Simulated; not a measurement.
Calculated with an electronic-structure code (gas phase, PBE0-D4/def2-TZVP geometries, no zero-point term in ΔE). CBS: MP2 limit from def2 TZ/QZ plus the TZ coupled-cluster correction, frozen cores. DFT in def2-TZVPP. Scalar relativity is left out up to krypton. One conformer a species, not always the lowest.

Consider the formal exchange of groups at a B–C bond: `BC(B)=C` + `[F][Zn][CH2]Cl` → `B[CH](Cl)[Zn][F]` + `BC=C`.

`BC(B)=C`:

Z-matrix (Å, degrees):
```
B
C 1 1.548
H 1 1.197 2 121.4
H 1 1.200 2 119.5 3 -180.0
B 2 1.548 1 124.8 3 -0.2
C 2 1.353 1 117.6 3 179.7
H 5 1.200 2 119.5 1 -179.9
H 5 1.196 2 121.4 1 0.1
H 6 1.089 2 121.9 1 0.0
H 6 1.089 2 121.9 1 -179.9
```

`[F][Zn][CH2]Cl`:

Cartesian coordinates in Å:
```
F -1.772 -1.481 1.878
Zn -0.685 -0.588 0.841
C 0.499 0.388 -0.323
Cl -0.083 0.225 -2.010
H 1.518 0.005 -0.294
H 0.523 1.452 -0.091
```

`B[CH](Cl)[Zn][F]`:

```xyz
8

B     0.523    0.327    0.976
C     0.205    0.732   -0.423
Cl   -1.144    1.792   -0.851
Zn   -0.544   -1.134   -0.563
F    -1.282   -2.673   -0.937
H     1.533   -0.303    1.135
H    -0.246    0.502    1.876
H     0.956    0.758   -1.212
```

`BC=C`:

```xyz
8

B     0.329    0.209    1.224
C     0.153   -0.521   -0.114
C    -0.418    0.097   -1.156
H    -0.053    1.341    1.317
H     0.834   -0.318    2.172
H     0.482   -1.550   -0.253
H    -0.763    1.124   -1.068
H    -0.563   -0.382   -2.121
```

```json
{"level": "PBE-D4", "ΔE (kcal/mol)": "-10.5"}
{"level": "r2SCAN-D4", "ΔE (kcal/mol)": "-10.0"}
{"level": "ωB97X-V", "ΔE (kcal/mol)": "-6.4"}
{"level": "ωB97M-V", "ΔE (kcal/mol)": "-7.7"}
{"level": "B2PLYP", "ΔE (kcal/mol)": "-7.1"}
{"level": "PBE0", "ΔE (kcal/mol)": "-8.7"}
{"level": "HF/def2-TZVPP", "ΔE (kcal/mol)": "-1.7"}
{"level": "CCSD/def2-TZVPP", "ΔE (kcal/mol)": "-6.9"}
```

Task: What does CCSD(T)/CBS give? (An estimate is asked.)

Result: Computed: -7.8 kcal/mol. The listed levels differ from it by -2.7, -2.2, 1.4, 0.1, 0.7, -0.9, 6.1, 0.9 kcal/mol.

Largest T1 diagnostic among the species: 0.015.

From PBE to PBE0 (25 % exact exchange), in def2-TZVPP and without D4, ΔE moves by +1.5 kcal/mol. In def2-TZVPP, CCSD(T) changes the Hartree–Fock value by −6.4 kcal/mol (the triples alone add −1.2 kcal/mol) and MP2 by −6.3 kcal/mol.

Wall-clock times of runs on species here (6 to 10 atoms): PBE-D4/def2-TZVPP single point (4 runs), 1.6 to 2.3 s each; r2SCAN-D4/def2-TZVPP single point (4 runs), 2.9 to 5.5 s each; B97M-V/def2-TZVPP single point (3 runs), 4.3 to 6 s each; wB97M-V/def2-TZVPP single point (4 runs), 6.5 to 12 s each; PBE0-D4/def2-TZVP relaxation (4 runs), 9 to 32 s each; PBE0-D4/def2-TZVP vibrational analysis (3 runs), 58 to 78 s each. They ran on 2 to 4 threads of various AMD EPYC and Arm Neoverse processors (where recorded). Some hosts were shared, and the program was a development build.
